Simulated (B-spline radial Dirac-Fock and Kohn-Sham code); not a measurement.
# Cm⁷⁰⁺: eigenvalues, ΔSCF and the reference

System: Cm⁷⁰⁺, configuration 1s2 2s2 2p6 3s2 3p6 3d8.

The density-functional columns are spherical, spin-unpolarised Dirac-Kohn-Sham results without Breit or QED terms: −ε is minus the orbital energy of the initial state and ΔSCF the difference of two total energies. The reference in the last column comes from relaxed Dirac-Fock hole states (ΔSCF) with Breit and QED corrections and a finite nucleus. All numbers are from an atomic code on a B-spline grid, in eV; a selection of levels is shown. The Kohn-Sham columns are given as differences from the reference. For the 1s level of heavy atoms much of the gap between ΔSCF and the reference is the Breit and QED part, -853.4 eV here; for other levels the error of the functional can be larger.

```tsv
level	LDA −ε − DF	LDA ΔSCF − DF	Dirac-Fock
K (1s)	-20.7	+859.0	133354.3
L1 (2s)	-215.8	-7.5	29505.9
L2 (2p1/2)	-133.8	+127.8	28661.9
L3 (2p3/2)	-183.6	+24.0	23939.5
M1 (3s)	-126.0	-40.0	10929.8
M2 (3p1/2)	-93.4	-1.2	10565.9
M3 (3p3/2)	-98.1	-16.8	9381.2
M4,5 (3d)	-84.6	+8.0	8728.2
```

Values without a named source are computed, but for edge energies of neutral atoms, which are taken from tables.
